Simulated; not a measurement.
One start relaxed at several levels (unnamed code in def2-TZVP; correlated levels with the program's default frozen cores; the program runs unrestricted): NiH2, multiplicity 5.

```xyz
3

Ni    -0.0372     0.0113    -0.2898
H      1.5121    -0.0097     0.1667
H     -1.4749    -0.0016     0.1232
```
Charge 0, spin multiplicity 5.

CCSD(T) started from a stationary point reached with PBE0/def2-TZVP. Bonds are judged by distance (1.2 times the sum of covalent radii, 1.32 for bridging hydrogen, 1.5 where pieces are held stiffly; atoms across a flat four-ring of two O, N, S or halogen bridges, and doubly bridged s-block atoms, are not joined).

The multiplicity alone is fixed; the levels may sit in different spatial states.

```json
[
 {"level": "PBE", "first stationary point": "minimum", "lowering from it (kcal/mol)": "0.0", "final structure": "same bonds, bent, 60°, with the ligands H···H only 1.70 Å apart", "point group": "C2v", "Ni–H bonds (Å)": "1.701", "lowest mode (cm⁻¹)": "671", "rough cost (core-s, shared machine)": "50"},
 {"level": "r2SCAN", "first stationary point": "minimum", "lowering from it (kcal/mol)": "0.0", "final structure": "same bonds, bent, 56°, with the ligands H···H only 1.59 Å apart", "point group": "C2v", "Ni–H bonds (Å)": "1.685", "lowest mode (cm⁻¹)": "656", "rough cost (core-s, shared machine)": "100"},
 {"level": "B3LYP (VWN5)", "first stationary point": "minimum", "lowering from it (kcal/mol)": "0.0", "final structure": "same bonds, bent, 58°, with the ligands H···H only 1.66 Å apart", "point group": "C2v", "Ni–H bonds (Å)": "1.722", "lowest mode (cm⁻¹)": "648", "rough cost (core-s, shared machine)": "80"},
 {"level": "PBE0", "first stationary point": "minimum", "lowering from it (kcal/mol)": "0.0", "final structure": "same bonds, bent, 53°, with the ligands H···H only 1.51 Å apart", "point group": "C2v", "Ni–H bonds (Å)": "1.702", "lowest mode (cm⁻¹)": "616", "rough cost (core-s, shared machine)": "80"},
 {"level": "CCSD(T)", "first stationary point": "minimum", "lowering from it (kcal/mol)": "0.0", "final structure": "same bonds, bent, 52°, with the ligands H···H only 1.49 Å apart", "point group": "C2v", "Ni–H bonds (Å)": "1.691", "lowest mode (cm⁻¹)": "581", "rough cost (core-s, shared machine)": "400 (from a pre-relaxed start)"}
]
```

PBE: At this level the state lies 96.7 kcal/mol above the end found at multiplicity 1.
PBE: At the end point <S²> = 6.00.
r2SCAN: At this level the state lies 73.0 kcal/mol above the end found at multiplicity 1.
r2SCAN, B3LYP (VWN5), PBE0: At the end point <S²> = 6.01.
B3LYP (VWN5): At this level the state lies 77.9 kcal/mol above the end found at multiplicity 1.
PBE0: At this level the state lies 71.2 kcal/mol above the end found at multiplicity 3.
CCSD(T): At this level the state lies 70.0 kcal/mol above the end found at multiplicity 3.
CCSD(T): At the end point <S²> of the reference = 6.02.
CCSD(T): Frozen core orbitals: 5, fewer than the noble-gas cores hold.
